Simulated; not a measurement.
Q: These are the eigenvalues of the occupied orbitals of an atom or ion with whole-number occupations (eV). Calculated with a radial shooting solver on a logarithmic mesh with Libxc functionals: Dirac Kohn-Sham, PBE, spin-unpolarised, spherical densities, point nucleus.

1s1/2: -192964.2
2s1/2: -39214.87
2p1/2: -37961.05
2p3/2: -27052.82
3s1/2: -10489.08
3p1/2: -9938.476
3p3/2: -7300.050
3d3/2: -6536.253
3d5/2: -6088.918
4s1/2: -2989.031
4p1/2: -2731.555
4p3/2: -1980.396
4d3/2: -1609.270
4d5/2: -1488.923
4f5/2: -1001.879
4f7/2: -966.5036
5s1/2: -771.2903
5p1/2: -658.9089
5p3/2: -444.3383
5d3/2: -289.0539
5d5/2: -258.9336
6s1/2: -137.5225
6p1/2: -97.8549
5f5/2: -76.2501
5f7/2: -69.9444
6p3/2: -53.7053
6d3/2: -11.3101
7s1/2: -10.4485
6d5/2: -8.0938
7p1/2: -3.4202

Which element is it, and in what charge state? The configuration may be excited. Open shells, if any, fill j = l - 1/2 first.

A: Z = 112, copernicium, charge 0: Cn in [Rn] 5f14 6d10 7s1 7p1. The list shows which subshells hold electrons but not how many an open one holds; the 1s level, -7091.3 hartree, gives Z - s = 119.1 by -(Z - s)^2/2, which with screening and relativity narrows Z to a few neighbours, and the depths of the outer levels then fix element, charge and occupations together.

Run time: the calculation behind this took 0.29 s on one thread (processor not recorded).
